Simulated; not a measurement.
Results of a calculation; reference values are marked as such.
Ge+, configuration [Ar] 3d10 4s2 4p(up 0.75, down 0.25) (fractional occupations, a model configuration).

Level of theory: non-relativistic Kohn-Sham, TPSS, spin-polarised, spherical densities, point nucleus; meta-GGA in the generalised Kohn-Sham scheme (a radial shooting solver on a logarithmic mesh with Libxc functionals).

Energy parts (Ry):
| part | energy |
|---|---|
| total | -4153.26756 |
| kinetic | 4150.61019 |
| electron-nucleus | -9917.78009 |
| Hartree | 1771.25354 |
| exchange-correlation | -157.35121 |

Orbitals (lengths in bohr, moments of r in powers of bohr; <r^-3> diverges for s and p1/2):
orbital  occ.  eigenvalue (Ry)  <r^-3>       <r^4>
1s up       1        -796.0063       -  0.00002389
1s down     1        -796.0049       -  0.00002389
2s up       1        -99.20159       -    0.004987
2s down     1        -99.20149       -    0.004987
2p up       3        -88.26908   938.2    0.003531
2p down     3        -88.26818   938.2    0.003531
3s up       1        -12.75665       -      0.3477
3s down     1        -12.75506       -      0.3473
3p up       3         -9.13022   125.1      0.4344
3p down     3         -9.12830   125.1      0.4335
3d up       5         -2.87892   14.17       1.165
3d down     5         -2.87502   14.20       1.143
4s up       1         -1.45740       -       37.92
4s down     1         -1.41371       -       38.30
4p up    0.75         -0.84448   7.258       95.07
4p down  0.25         -0.80337   7.185       100.5

The highest occupied level is 4p down at -10.930 eV. Virial ratio -V/T = 2.00064.

The run behind this took 0.13 s of wall time on one thread (processor not recorded).
